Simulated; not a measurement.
Start from `C[CH2][In]([OH])[SH]` and change one atom or group to get `C[CH2][In]([OH])[OH]`.

PBE0-D4/def2-TZVP geometries, multiplicity 1. Each molecule was computed in one conformer, which needn't be the lowest.

Elements past krypton have def2 core potentials.

```tsv
property	`C[CH2][In]([OH])[SH]`
HOMO energy (B3LYP/def2-TZVPP) / eV	-6.99
HOMO energy (PBE/def2-TZVPP) / eV	-6.01
LUMO energy (PBE/def2-TZVPP) / eV	-1.78
size of the dipole moment (B3LYP/def2-TZVPP) / D	3.35
HOMO energy (ωB97M-V/def2-TZVPP) / eV	-9.45
LUMO energy (PBE0/def2-TZVPP) / eV	-0.93
```

Question: Give the same properties after the change, and the shifts. (Best estimate.)

Answer: The calculation gave: 
```
                                        property  `C[CH2][In]([OH])[OH]`  shift
             HOMO energy (B3LYP/def2-TZVPP) / eV                   -7.76  -0.77
               HOMO energy (PBE/def2-TZVPP) / eV                   -6.37  -0.36
               LUMO energy (PBE/def2-TZVPP) / eV                   -1.84  -0.06
size of the dipole moment (B3LYP/def2-TZVPP) / D                    0.92  -2.43
           HOMO energy (ωB97M-V/def2-TZVPP) / eV                  -10.22  -0.77
              LUMO energy (PBE0/def2-TZVPP) / eV                   -0.98  -0.05
```

With PBE0 the HOMO falls by 0.79 eV and the LUMO falls by 0.05 eV, so the gap widens by about 0.74 eV. PBE moves the HOMO by -0.36 eV and ωB97M-V by -0.77 eV. Dipoles are sizes alone; their direction can turn.

B3LYP here is the variant with VWN-RPA as its local correlation; programs differ in this.

Positive LUMOs are unbound, so they and the gaps depend on the basis.

Wall-clock times of runs on species here (12 atoms): PBE0-D4/def2-TZVPP single point (2 runs), 3.8 to 4.9 s each on 2 to 4 threads, plus one NVIDIA H100 GPU for one of the runs; PBE0-D4/def2-TZVP vibrational analysis, 3.6 min on 4 threads. They ran on AMD EPYC 7R13 or Arm Neoverse V1. The hosts and some GPUs were shared, and the program was a development build.
